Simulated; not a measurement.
Reactions of `[SiH3][O][GeH3]`.

Program: an electronic-structure code. Geometries: PBE0-D4/def2-TZVP. ΔE: electronic, gas phase. CCSD(T)/CBS is the MP2 limit (def2-TZVPP, def2-QZVPP) plus CCSD(T) − MP2 in def2-TZVPP, frozen cores. This one scheme is used for every species. Open shells (•) are unrestricted, without spin–orbit coupling. For Ge outer-core shells are correlated without core-valence functions, which leaves a few kJ/mol of doubt a bond. Scalar relativity is left out up to krypton. One conformer a species, not always the lowest.

Problem. Order these by ΔE at CCSD(T)/CBS, lowest first. (An estimate is asked.)
A. `[SiH3][O][GeH3]` + `NC1O[SiH2]1` → `N[C@H]1O[Si@@H]1[SiH3]` + `[OH][GeH3]`
B. `[SiH3][O][GeH3]` + `[SiH3]`• → `[SiH2][O][GeH3]`• + SiH₄
C. `[SiH3][O][GeH3]` + `C=C(S)Cl` → `C=C(Cl)S[SiH3]` + `[OH][GeH3]`
D. `[SiH3][O][GeH3]` → `O[SiH3]` + `[GeH2]`
E. `[SiH3][O][GeH3]` + `[SiH3]N[SiH3]` → `[SiH3][N]([SiH3])[GeH3]` + `O[SiH3]`
F. `[SiH3][O][GeH3]` + `N=C=O` → `O=C=[N][GeH3]` + `O[SiH3]`
G. `[SiH3][O][GeH3]` → `[OH][GeH3]` + `[SiH2]`
H. `[SiH3][O][GeH3]` + `N=CF` → `F/C=N/[SiH3]` + `[OH][GeH3]`

Solution. F (-6.0 kJ/mol), B (+4.3 kJ/mol), E (+19.8 kJ/mol), C (+46.1 kJ/mol), H (+55.3 kJ/mol), A (+99.0 kJ/mol), D (+204.8 kJ/mol), G (+337.6 kJ/mol).

Largest T1 diagnostic: 0.018, for `N=C=O`.

Wall times of runs on species here (3 to 13 atoms): PBE0-D4/def2-TZVPP single point (18 runs), 0.25 to 5 s each; PBE0-D4/def2-TZVP vibrational analysis (17 runs), 0.9 s to 4 min each. They ran on 2 to 4 threads of various AMD EPYC, Arm Neoverse and Intel Xeon processors (where recorded). Some hosts were shared, and the program was a development build.
